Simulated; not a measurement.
Results of a calculation; reference values are marked as such.
The polonium ion Po3+, configuration [Hg] 7p1 (not the ground configuration). Level of theory: Dirac Kohn-Sham, PBE, spin-unpolarised, spherical densities, finite nucleus; open shells fill j = l - 1/2 first; Fermi nuclear charge, rms radius 5.5628 fm (a radial shooting solver on a logarithmic mesh with Libxc functionals).

Normalised radial functions P(r) = r R(r) (large component), r in bohr:

```
   r/bohr * 5p3/2, o 5d5/2, + 7p3/2 (the largest magnitude, 1.22, reaches the edge; | marks zero, & curves that meet)
 0.002994                             &
 0.003513                             &
 0.004123                             &*
 0.004838                             &*
 0.005678                             &*
 0.006663                             &*
 0.007819                             & *
 0.009176                             & *
  0.01077                             o+ *
  0.01264                             o+ *
  0.01483                             o+  *
   0.0174                             o+   *
  0.02042                             |&    *
  0.02396                             |&    *
  0.02835                             |+o    *
  0.03327                             |+o    *
  0.03904                             |+ o   *
  0.04581                             |+  o *
  0.05376                             |+   &
  0.06309                             + *   o
  0.07404                            *+      o
  0.08688                        *   +|       o
    0.102                     *     + |       o
   0.1196                   *       + |      o
   0.1404                   *       + |    o
   0.1648                      *     +| o
   0.1934                           o*+
   0.2269                      o      |+    *
   0.2663                   o         | +         *
   0.3125                 o           |  +           *
   0.3696                  o          | +          *
   0.4338                       o     |+    *
   0.5091                         *  +o
   0.5974              *           +  |       o
    0.701      *                 +    |               o
   0.8227  *                      +   |                    o
   0.9654   *                       + |                      o
    1.133       *                     |+                     o
    1.329              *              |   +               o
     1.56                   *         |      +       o
    1.831                        *    |       +  o
    2.149                           * |     +o
    2.521                            *|  +o
    2.959                           + * o
    3.472                     +       *o
    4.075                  +          &
     4.82                +            &
    5.656                  +          &
    6.638                      +      &
     7.79                         +   &
    9.141                           + &
    10.73                            +&
    12.59                             &
    14.77                             &
```

5p3/2: eigenvalue -132.80 eV, 3 radial nodes at r = 0.0698, 0.199, 0.480 bohr, <r> = 0.945 bohr, 90 % of the charge inside 1.36 bohr. 5d5/2: eigenvalue -65.279 eV, 2 radial nodes at r = 0.179, 0.506 bohr, <r> = 1.17 bohr, 90 % of the charge inside 1.74 bohr. 7p3/2 (empty): eigenvalue -14.663 eV, 5 radial nodes at r = 0.0696, 0.197, 0.463, 1.09, 2.75 bohr, <r> = 4.80 bohr, 90 % of the charge inside 6.67 bohr.

The calculation behind this needed 0.14 s of wall time on one thread of Intel Xeon 6975P-C. The host was shared, so the time is rough.
